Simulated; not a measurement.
Mo2+, configuration [Kr] 4d3 5s1 (not the ground configuration). Method: scalar-relativistic Kohn-Sham, HCTH/407, spin-polarised, spherical densities, finite nucleus; open shells are filled with parallel spins first (spin-orbit coupling, left out, can overturn this in heavy ions); Fermi nuclear charge, rms radius 4.4091 fm; computed with a radial shooting solver on a logarithmic mesh with Libxc functionals.

Local quantities along the radius. ELF = 1/(1 + alpha^2) is the electron localisation function; alpha = (tau - tau_W)/tau_unif compares the Pauli kinetic energy density with that of the uniform gas (summed over spins). tau is taken from the large components.

```
   r/bohr * ELF (the largest magnitude, 1, reaches the edge; | marks zero)
 0.001198 |                                                      *
 0.001384 |                                                      *
 0.001586 |                                                      *
 0.001831 |                                                      *
 0.002115 |                                                      *
 0.002423 |                                                      *
 0.002798 |                                                      *
 0.003232 |                                                      *
 0.003703 |                                                      *
 0.004276 |                                                      *
 0.004938 |                                                      *
 0.005658 |                                                      *
 0.006534 |                                                      *
 0.007546 |                                                      *
 0.008645 |                                                      *
 0.009984 |                                                      *
  0.01153 |                                                      *
  0.01321 |                                                      *
  0.01526 |                                                      *
  0.01762 |                                                     *
  0.02019 |                                                    *
  0.02331 |                                                   *
  0.02692 |                                                *
  0.03085 |                                          *
  0.03562 |                                  *
  0.04114 |                        *
  0.04714 |                  *
  0.05444 |                *
  0.06287 |                   *
  0.07203 |                         *
  0.08318 |                                 *
  0.09607 |                                       *
   0.1101 |                                         *
   0.1271 |                                        *
   0.1468 |                                   *
   0.1682 |                         *
   0.1942 |                *
   0.2243 |               *
    0.257 |                      *
   0.2968 |                                *
   0.3428 |                                       *
   0.3927 |                                          *
   0.4535 |                                        *
   0.5238 |                                *
   0.6001 |                   *
    0.693 |          *
   0.8003 |             *
   0.9169 |                           *
    1.059 |                                       *
    1.223 |                                         *
    1.401 |                                      *
    1.618 |                              *
    1.869 |                      *
    2.141 |                 *
    2.473 |                 *
    2.856 |                    *
    3.272 |                       *
    3.778 |                       *
    4.364 |                    *
    4.999 |               *
    5.773 |         *
    6.668 |   *
    7.639 |*
```

On this mesh the ELF has minima near r = 0.054, 0.22, 0.69, 2.5 bohr, which separate the shells, and maxima near 0.0014 (1.00), 0.11 (0.77), 0.39 (0.78), 1.2 (0.77), 3.8 (0.44).

Time and hardware: the calculation behind this took 1.9 s (wall time) on one thread (processor not recorded).
